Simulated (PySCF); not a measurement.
BCl2, doublet, geometry from GFN2-xTB; PySCF with TPSS/6-31G.

A correct input:

Here is a job for PySCF.
```python
from pyscf import gto, scf, dft

mol = gto.M(
    atom='''
B    -0.010656    0.711357   -0.062668
Cl    1.485705   -0.084460   -0.014395
Cl   -1.482571   -0.124763    0.032827
''',
    basis='6-31g',
    charge=0,
    spin=1,
    verbose=4,
)

mf = dft.UKS(mol)
mf.xc = 'tpss'
mf.kernel()
```

It converges to -945.20670 Eh.

Edit:
```diff
 mf = dft.UKS(mol)
-mf.xc = 'tpss'
+mf.xc = ',tpss'
 mf.kernel()
```

Predict the outcome of the edited job.

A comma was put ahead of the name, which keeps the correlation part alone. The run ends without an error, but with the wrong result: -886.83514 Eh against -945.20670 Eh for the correct input (58.37 Eh). Signs: functional in use ,tpss in place of tpss.

Edit:
```diff
 mf = dft.UKS(mol)
-mf.xc = 'tpss'
+mf.xc = 'tpss,lyp'
 mf.kernel()
```

What does the program do after this edit?

The correlation part of another functional was typed. The run ends without an error, but with the wrong result: -945.28635 Eh against -945.20670 Eh for the correct input (-49.98 kcal/mol). Signs: functional in use tpss,lyp in place of tpss.
